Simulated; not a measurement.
Isolated molecules relaxed with PBE0-D4/def2-TZVP; ΔE leaves out vibrations. CBS: MP2 limit from def2 TZ/QZ plus the TZ coupled-cluster correction, frozen cores. This one scheme is used for every species. DFT in def2-TZVPP. def2 core potentials past Kr. For Br, Sn outer-core shells are correlated without core-valence functions, which leaves a few kJ/mol of doubt a bond. Scalar relativity is left out up to krypton.

Reaction (ligand exchange at the Sn–C bond): `[CH3][Sn]([F])([F])[Br]` + HCl → `[F][Sn]([F])([Cl])[Br]` + CH₄

```json
{"species": "`[CH3][Sn]([F])([F])[Br]`", "ωB97X-V energy (Eh)": "-3027.95580"}
{"species": "HCl", "ωB97X-V energy (Eh)": "-460.74877"}
{"species": "`[F][Sn]([F])([Cl])[Br]`", "ωB97X-V energy (Eh)": "-3448.21582"}
{"species": "CH₄", "ωB97X-V energy (Eh)": "-40.51649"}
```

Task: Work out ΔE.

Result: ΔE = (-3448.21582) + (-40.51649) − (-3027.95580) − (-460.74877) = -0.02774 Eh = -72.8 kJ/mol. CCSD(T)/CBS gives -69.2 kJ/mol.

Largest T1 diagnostic among the species: 0.012.

Leaving LDA and LC-ωPBE aside and taking each functional with its dispersion term where it has one, the values, not all of them listed here, spread over 14.1 kJ/mol, from B97M-V to PBE-QIDH. LDA lies +8.0 kJ/mol from PBE without D4. In def2-TZVPP, CCSD(T) changes the Hartree–Fock value by +19.4 kJ/mol (the triples alone add +0.3 kJ/mol) and MP2 changes it by +18.6 kJ/mol. At CCSD(T), def2-SVP lies −8.2 kJ/mol from the extrapolated value and def2-TZVPP +3.9 kJ/mol.

Wall-clock times of runs on species here (2 to 8 atoms): PBE0-D4/def2-TZVPP single point (4 runs), 0.2 to 3.4 s each; B97M-V/def2-TZVPP single point (4 runs), 0.7 to 11 s each; PBE0-D4/def2-TZVP relaxation (4 runs), 0.65 to 25 s each; CCSD(T)/def2-TZVPP single point (4 runs), 0.25 s to 5.5 min each. They ran on 2 to 4 threads of Arm Neoverse V2 (where recorded). Some hosts were shared with other jobs. The program was a development build.
